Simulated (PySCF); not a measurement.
Compound: C8H6OS.
SMILES with atom numbers: `[cH:1]1[cH:2][o:3][c:4](-[c:5]2[cH:6][cH:7][cH:8][s:9]2)[cH:10]1` (hydrogens: H11 on C1; H12 on C2; H13 on C6; H14 on C7; H15 on C8; H16 on C10)

The same species was optimised twice, with GFN2-xTB and with PBE0-D3(BJ)/def2-SVP (PySCF), and the same property calculations (PySCF, gas phase) were run on both structures.

```csv
coordinate,GFN2-xTB,PBE0-D3(BJ)/def2-SVP,change
C1–C10 (Å),1.411,1.426,+0.015
C7–C8 (Å),1.358,1.370,+0.012
C6–C7 (Å),1.408,1.420,+0.012
C4–C5 (Å),1.433,1.442,+0.009
C5–C6 (Å),1.370,1.379,+0.009
C2–O3 (Å),1.343,1.349,+0.006
C5–S9 (Å),1.737,1.731,-0.006
C8–S9 (Å),1.720,1.718,-0.002
C1–C2 (Å),1.361,1.363,+0.002
C4–C10 (Å),1.374,1.373,-0.001
O3–C4 (Å),1.354,1.354,0.000
C5–C4–C10 (°),130.9,133.6,+2.7
O3–C4–C5 (°),119.3,116.9,-2.4
C5–S9–C8 (°),91.0,91.9,+0.9
C2–O3–C4 (°),107.1,107.8,+0.7
C7–C8–S9 (°),112.2,111.7,-0.5
C1–C2–O3 (°),110.9,110.4,-0.5
C4–C5–S9 (°),120.7,121.2,+0.5
C4–C5–C6 (°),128.2,127.9,-0.3
O3–C4–C5–C6 (°),0,0,0
```

Rotational constants: A = 3420, B = 775.6, C = 632.2 MHz (GFN2-xTB) against A = 3419, B = 766.2, C = 626.0 MHz (PBE0-D3(BJ)/def2-SVP). Point groups within 0.08 Å: Cs and Cs.

On the GFN2-xTB structure: HOMO (eV) -5.87 [PBE0/pcSseg-1]; LUMO (eV) -1.18 [PBE0/pcSseg-1]; dipole (D) 0.19 [PBE0/pcSseg-1]; GIAO shielding of C1 (ppm) 68.2 [PBE0/pcSseg-1]; GIAO shielding of C2 (ppm) 41.0 [PBE0/pcSseg-1]; GIAO shielding of O3 (ppm) 45.2 [PBE0/pcSseg-1]; GIAO shielding of C4 (ppm) 30.6 [PBE0/pcSseg-1]; GIAO shielding of C5 (ppm) 42.4 [PBE0/pcSseg-1]; GIAO shielding of C6 (ppm) 60.9 [PBE0/pcSseg-1]; GIAO shielding of C7 (ppm) 54.8 [PBE0/pcSseg-1]; GIAO shielding of C8 (ppm) 56.1 [PBE0/pcSseg-1].

Problem. What do these properties become on the PBE0-D3(BJ)/def2-SVP structure?

Solution. 
| property | level | on GFN2-xTB | on PBE0-D3(BJ)/def2-SVP | change |
| --- | --- | --- | --- | --- |
| HOMO (eV) | PBE0/pcSseg-1 | -5.87 | -5.92 | -0.05 |
| LUMO (eV) | PBE0/pcSseg-1 | -1.18 | -1.18 | 0.00 |
| dipole (D) | PBE0/pcSseg-1 | 0.19 | 0.20 | +0.01 |
| energy, GFN2-xTB geometry as zero (kcal/mol) | PBE0/pcSseg-1 | 0.0 | -0.7 | -0.7 |
| GIAO shielding of C1 (ppm) | PBE0/pcSseg-1 | 68.2 | 67.0 | -1.2 |
| GIAO shielding of C2 (ppm) | PBE0/pcSseg-1 | 41.0 | 39.8 | -1.2 |
| GIAO shielding of O3 (ppm) | PBE0/pcSseg-1 | 45.2 | 40.4 | -4.8 |
| GIAO shielding of C4 (ppm) | PBE0/pcSseg-1 | 30.6 | 31.1 | +0.5 |
| GIAO shielding of C5 (ppm) | PBE0/pcSseg-1 | 42.4 | 42.7 | +0.3 |
| GIAO shielding of C6 (ppm) | PBE0/pcSseg-1 | 60.9 | 58.0 | -2.9 |
| GIAO shielding of C7 (ppm) | PBE0/pcSseg-1 | 54.8 | 52.2 | -2.6 |
| GIAO shielding of C8 (ppm) | PBE0/pcSseg-1 | 56.1 | 54.3 | -1.8 |

The heavy atoms differ by 0.033 Å rms after alignment. Among bonds between heavy atoms C1–C10 changes most (+0.015 Å). Changes are differences of the printed values. Neither structure is proved a minimum here.

Shape of the structure used: `[cH:1]1[cH:2][o:3][c:4](-[c:5]2[cH:6][cH:7][cH:8][s:9]2)[cH:10]1`: O3–C4–C5–C6 0°.

Wall times with 16 atoms in the input: PBE0/pcSseg-1 NMR shielding (2 runs), 31 to 35 s each; PBE0-D3(BJ)/def2-SVP geometry optimisation, 90 s. They ran on one thread (processor not recorded). This isn't a like-for-like benchmark.
